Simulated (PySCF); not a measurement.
PySCF was given this input:
```python
from pyscf import gto, scf, dft

mol = gto.Mole()
mol.atom = '''
    B     0.00271313    0.14407631    0.00733080
    H    -1.04992817   -0.34152947    0.00097932
    H     1.03636254   -0.37885211   -0.03763330
'''
mol.basis = 'pc-1'
mol.spin = 1
mol.verbose = 4
mol.build()

mf = dft.UKS(mol)
mf.xc = 'm062x'
mf = mf.density_fit(auxbasis='def2-universal-jkfit')
mf.kernel()
```

Question: Predict the Mulliken (on the basis functions themselves) charges in atom order from DF-M062X/pc-1 (PySCF).

Answer: B1 -0.01, H2 0.01, H3 0.01

Question: Estimate the number of basis functions that DF-M062X/pc-1 returns for this input.

Answer: 24

These values belong to the state on which the SCF converged, which isn't shown to be the lowest.
